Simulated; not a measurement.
Reaction (formal exchange of groups at a B–N bond): `B[NH][Al]([F])[SH]` + `C[SiH2]CF` → `BC[SiH2]CF` + `[NH2][Al]([F])[SH]`

Isolated molecules relaxed with PBE0-D4/def2-TZVP; ΔE leaves out vibrations. CCSD(T)/CBS is the MP2 limit (def2-TZVPP, def2-QZVPP) plus CCSD(T) − MP2 in def2-TZVPP, frozen cores. Functionals use def2-TZVPP. One conformer a species, not always the lowest. Close contacts that the SMILES don't draw, and that count in the energies: H···Al 2.02 Å in `B[NH][Al]([F])[SH]`.

| level | ΔE (kJ/mol) | difference from CCSD(T)/CBS |
| --- | --- | --- |
| BLYP-D4 | 101.6 | -2.8 |
| ωB97M-V | 105.2 | 0.8 |
| B2PLYP | 103.1 | -1.3 |
| PBE | 106.8 | 2.4 |
| r2SCANh | 107.4 | 3.0 |
| CAM-B3LYP | 103.6 | -0.8 |
| MP2/def2-SVP | 125.1 | 20.7 |
| HF/def2-TZVPP | 92.0 | -12.4 |
| CCSD/def2-TZVPP | 102.6 | -1.8 |
| HF/def2-QZVPP | 92.2 | -12.2 |
| CCSD(T)/CBS | 104.4 | 0 |

Largest T1 diagnostic among the species: 0.013.

In def2-TZVPP, CCSD(T) changes the Hartree–Fock value by +13.5 kJ/mol (the triples alone add +2.9 kJ/mol) and MP2 changes it by +12.0 kJ/mol. Leaving LDA and LC-ωPBE aside and taking each functional with its dispersion term where it has one, the values, not all of them listed here, spread over 7.2 kJ/mol, from BHLYP-D4 to r2SCAN-D4. LDA lies +10.1 kJ/mol from PBE without D4. At CCSD(T), def2-SVP lies +22.6 kJ/mol from the extrapolated value and def2-TZVPP +1.2 kJ/mol.

CCSD(T)/CBS has its own doubt, a few kJ/mol and more with outer-core shells, so smaller differences from it don't rank the levels.

Wall-clock times of runs on species here (7 to 13 atoms): BLYP-D4/def2-TZVPP single point (4 runs), 2.1 to 2.8 s each; CCSD(T)/def2-SVP single point (4 runs), 2.1 to 6.5 s each; wB97M-V/def2-TZVPP single point (4 runs), 11 to 18 s each; CCSD(T)/def2-TZVPP single point (4 runs), 54 s to 8.8 min each. They ran on 2 to 4 threads of various Arm Neoverse and Intel Xeon processors (where recorded). Some hosts were shared, and the program was a development build.
